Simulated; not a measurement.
Consider the ligand exchange at a B–N bond: `COB(N)O` + HCl → `COB(O)Cl` + NH₃.

Gas-phase electronic energies from the program, PBE0-D4/def2-TZVP geometries. CBS: MP2 limit from def2 TZ/QZ plus the TZ coupled-cluster correction, frozen cores. This one scheme is used for every species. Functionals use def2-TZVPP. One conformer a species, not always the lowest.

`COB(N)O`:

```xyz
11

C     0.199    1.439    0.630
O     0.162    0.079    0.976
B    -0.057   -0.887    0.021
N    -0.256   -0.599   -1.344
O    -0.080   -2.196    0.430
H    -0.752    1.771    0.197
H     0.381    2.015    1.538
H     1.005    1.653   -0.081
H    -0.255    0.324   -1.733
H    -0.412   -1.333   -2.010
H     0.067   -2.265    1.376
```

HCl:

```xyz
2

Cl   -0.092    0.261   -0.576
H     0.092   -0.261    0.576
```

`COB(O)Cl`:

Z-matrix (Å, degrees):
```
C
O 1 1.415
H 1 1.092 2 111.0
H 1 1.089 2 107.2 3 -119.4
H 1 1.092 2 111.0 3 121.2
B 2 1.350 1 123.5 3 -60.5
Cl 6 1.770 2 122.0 1 0.0
O 6 1.352 2 120.5 1 180.0
H 8 0.962 6 111.6 2 0.0
```

NH₃:

Cartesian coordinates in Å:
```
N -0.275 0.002 -0.061
H -0.062 -0.639 0.694
H 0.282 -0.280 -0.857
H 0.055 0.916 0.224
```

```json
{"species": "`COB(N)O`", "B2PLYP energy (Eh)": "-271.82506"}
{"species": "HCl", "B2PLYP energy (Eh)": "-460.68739"}
{"species": "`COB(O)Cl`", "B2PLYP energy (Eh)": "-675.97370"}
{"species": "NH₃", "B2PLYP energy (Eh)": "-56.53655"}
```

**Question.** Work out ΔE.

**Answer.** ΔE = (-675.97370) + (-56.53655) − (-271.82506) − (-460.68739) = 0.00220 Eh = +5.8 kJ/mol. CCSD(T)/CBS gives +5.5 kJ/mol.

Largest T1 diagnostic among the species: 0.012.

In def2-TZVPP, CCSD(T) changes the Hartree–Fock value by −5.1 kJ/mol (the triples alone add −2.4 kJ/mol) and MP2 changes it by −8.8 kJ/mol. From PBE to PBE0 (25 % exact exchange), in def2-TZVPP and without D4, ΔE moves by +3.2 kJ/mol.

Wall times of runs on species here (2 to 11 atoms): PBE0-D4/def2-TZVPP single point (4 runs), 0.2 to 4.3 s each on 2 to 4 threads; PBE0-D4/def2-TZVP relaxation (4 runs), 0.65 to 19 s each on 2 to 4 threads, plus one NVIDIA H100 GPU for one of the runs. The processor was AMD EPYC 7R13 (where recorded). Some hosts and some GPUs were shared, so the times are rough. The program was a development build.
